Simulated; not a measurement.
Computed with an electronic-structure code on PBE0-D4/def2-TZVP structures; ΔE is electronic, products minus reactants. CCSD(T)/CBS is the MP2 limit (def2-TZVPP, def2-QZVPP) plus CCSD(T) − MP2 in def2-TZVPP, frozen cores. DFT in def2-TZVPP. HSE06 is defined as in plane-wave codes. For Ge outer-core shells are correlated without core-valence functions, which leaves a few kJ/mol of doubt a bond. Scalar relativity is left out up to krypton. One conformer a species, not always the lowest.

`[CH3][Ge]([CH3])([CH3])[CH3]` + `BCBO` → `[CH3][GeH]([CH3])[CH3]` + `BCB(C)O`  (redistribution)

Is it downhill or uphill in electronic energy at CCSD(T)/CBS, and by how much? (Estimate.)

Computed: Downhill: ΔE = -4.0 kcal/mol.

What do these levels give: LDA (SPW92), revPBE-D4, r2SCANh-D4, BHLYP-D4, ωB97X-V, revPBE, r2SCAN0, HSE06, RPA@PBE/def2-TZVPP, HF/def2-QZVPP, MP2/CBS(def2), CCSD/CBS(def2)? (An estimate is asked.)

Computed: LDA (SPW92) -7.0, revPBE-D4 -5.2, r2SCANh-D4 -5.4, BHLYP-D4 -4.6, ωB97X-V -4.6, revPBE -5.0, r2SCAN0 -5.5, HSE06 -5.4, RPA@PBE/def2-TZVPP -3.1, HF/def2-QZVPP -4.7, MP2/CBS(def2) -3.4, CCSD/CBS(def2) -4.2 kcal/mol.

Largest T1 diagnostic among the species: 0.013.

In def2-TZVPP, CCSD(T) changes the Hartree–Fock value by +1.0 kcal/mol (the triples alone add +0.1 kcal/mol) and MP2 changes it by +1.6 kcal/mol. Leaving LDA and LC-ωPBE aside and taking each functional with its dispersion term where it has one, the values, not all of them listed here, spread over 3.1 kcal/mol, from B97M-V to B2PLYP. LDA lies −1.6 kcal/mol from PBE without D4. At CCSD(T), def2-SVP lies −2.3 kcal/mol from the extrapolated value and def2-TZVPP +0.5 kcal/mol.

Wall times of runs on species here (10 to 17 atoms): revPBE-D4/def2-TZVPP single point (4 runs), 1.8 to 2.8 s each on 2 to 4 threads, plus one NVIDIA H100 GPU for one of the runs; PBE0-D4/def2-TZVP vibrational analysis (3 runs), 99 s to 2.8 min each on 2 to 4 threads. They ran on various AMD EPYC, Arm Neoverse and Intel Xeon processors. The hosts and some GPUs were shared, so the times are rough. The program was a development build.
